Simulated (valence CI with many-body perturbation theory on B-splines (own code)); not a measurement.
The numbers below are computed, except where a source is named.
**Sensitivity of CI+MBPT for Pr XIX**

Method: configuration interaction combined with many-body perturbation theory (CI+MBPT): five valence electrons over a frozen Dirac-Fock core [Kr], a basis of 6 s, 6 p, 5 d, 5 f, 1 g functions for each j, with the one-electron correlation potential Σ1 (screened to all orders), the two-electron term Σ2, the three-electron term Σ3, Breit, model QED; selected single and double excitations, second order for the rest, scaled by the run's own slope (own B-spline code, finite nucleus).

No measured levels were compared; by estimate terms of the open shell hold to 2 to 4 % of their energy, and close levels can change places. Among the levels kept, up to 380 cm⁻¹ of a level comes from second order outside the variational space, and about a tenth of that is noise between levels of different J, which matters for small intervals. Only levels of the ground parity were solved; by the run's estimate the other parity begins above the list, which can be wrong where configurations are misplaced.

The reference run has the lowest level (4d3/2^3 4d5/2^2) J=5/2 [a] and an ionisation energy of 516.633 eV. Its largest variational space holds 9991 state functions.

Levels are named by their leading jj configuration (3d3/2^4 stands for four electrons in 3d with j = 3/2), which in mixed levels can hold well under half, so a name can repeat and another be missing. Letters in brackets count levels of one name in rising energy.

Changed runs:
A. scale of Σ1 1 → 0.8
B. highest l with Σ1, explicit Σ2 and valence Breit (higher l get mean screening factors) 3 → 0
C. scale of Σ1 1 → 0.9
D. start configuration 4d5 → 4s5 (bad on purpose)

Excitation energies of the reference run in cm⁻¹, and shifts in cm⁻¹:

| Level | Reference | A | B | C |
| --- | --- | --- | --- | --- |
| (4d3/2^4 4d5/2) J=5/2 | 35598 | +23 | +2661 | +12 |
| (4d3/2^3 4d5/2^2) J=7/2 [a] | 52857 | -20 | +3743 | -10 |
| (4d3/2^3 4d5/2^2) J=3/2 | 55209 | -15 | +1633 | -7.7 |
| (4d3/2^3 4d5/2^2) J=11/2 | 56464 | -30 | +4622 | -15 |
| (4d3/2^3 4d5/2^2) J=5/2 [b] | 59947 | -47 | +2666 | -23 |
| (4d3/2^3 4d5/2^2) J=9/2 | 60362 | -41 | +4316 | -20 |
| (4d3/2^3 4d5/2^2) J=1/2 | 65616 | -36 | +714 | -18 |
| (4d3/2^2 4d5/2^3) J=7/2 [a] | 74839 | -58 | +3596 | -29 |
| (4d3/2^3 4d5/2^2) J=5/2 [c] | 79060 | -54 | +2008 | -27 |
| (4d3/2^3 4d5/2^2) J=7/2 [b] | 86361 | -51 | +4036 | -26 |
| (4d3/2^2 4d5/2^3) J=11/2 | 86526 | -87 | +5806 | -44 |
| (4d3/2^2 4d5/2^3) J=1/2 | 89407 | -98 | +1372 | -49 |
| Ionisation energy (eV) | 516.633 | -0.438 | +1.551 | -0.219 |

Run D: It gave no result: a shell was given more electrons than it holds. The program said: "a valence shell holds more than 4l+2 electrons".

Cost: 4 of the runs behind this needed 63 to 82 s of wall time each, on one thread of Arm Neoverse V1. The hosts were shared with other jobs.
